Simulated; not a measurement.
Reactions of C2H7AsO (`OCC[AsH2]`).

Calculated with an electronic-structure code (gas phase, PBE0-D4/def2-TZVP geometries, no zero-point term in ΔE). CBS: MP2 limit from def2 TZ/QZ plus the TZ coupled-cluster correction, frozen cores. This one scheme is used for every species, atoms too. DFT in def2-TZVPP. No spin–orbit coupling; open shells (•) take unrestricted orbitals. Spin–orbit coupling would lower the free atoms: a little for C, O. Bonds to As, Ge are less sure, by a few kJ/mol each and by 10 to 20 or more in all where they break to atoms, as the def2 sets lack core-valence functions. Scalar relativity is left out up to krypton. Each species was taken in one conformer, which may not be the lowest.

```
                                                              reaction  ωB97X-V (kcal/mol)
                 `OCC[AsH2]` + `CN[SiH3]` → `CN([SiH3])[AsH2]` + `CCO`                -0.9
                   `OCC[AsH2]` + `C[SiH2]O` → `O[SiH2]C[AsH2]` + `CCO`                -1.6
                                `OCC[AsH2]` + H₂O → `OC[AsH2]` + CH₃OH                16.0
                                 `OCC[AsH2]` + H₂O → `O[AsH2]` + `CCO`                -1.2
               `OCC[AsH2]` + `S[S][GeH3]` → `[GeH3][S]S[AsH2]` + `CCO`               -12.9
                     `OCC[AsH2]` + `N[SiH3]` → `[SiH3]N[AsH2]` + `CCO`                -1.5
`OCC[AsH2]` + `F[B]([AlH2])[SiH3]` → `F[B]([SiH3])[AlH][AsH2]` + `CCO`               -23.5
                               `OCC[AsH2]` + `BF` → `OCCBF` + `[AsH3]`               -11.7
                                  `OCC[AsH2]` → As• + 2 C• + 7 H• + O•               913.8
                            `OCC[AsH2]` + CH₃NH₂ → `CNC[AsH2]` + CH₃OH                 8.3
```

**Question.** Give the CCSD(T)/CBS values in the same order. (Estimate.)

**Answer.** Computed: -0.7, -2.0, 18.4, 1.8, -13.4, -0.5, -24.6, -10.4, 909.7, 8.9 kcal/mol.

Largest T1 diagnostic: 0.015, for `F[B]([AlH2])[SiH3]`.

Wall-clock times of runs on species here (3 to 12 atoms): PBE0-D4/def2-TZVPP single point (21 runs), 0.2 to 11 s each; wB97X-V/def2-TZVPP single point (21 runs), 0.5 to 21 s each; PBE0-D4/def2-TZVP relaxation (21 runs), 0.8 s to 2.3 min each; CCSD(T)/def2-TZVPP single point (21 runs), 0.3 s to 7.4 min each; PBE0-D4/def2-TZVP vibrational analysis (17 runs), 0.8 s to 5.1 min each. They ran on 2 to 4 threads of various AMD EPYC, Arm Neoverse and Intel Xeon processors (where recorded). Some hosts were shared, and the program was a development build.
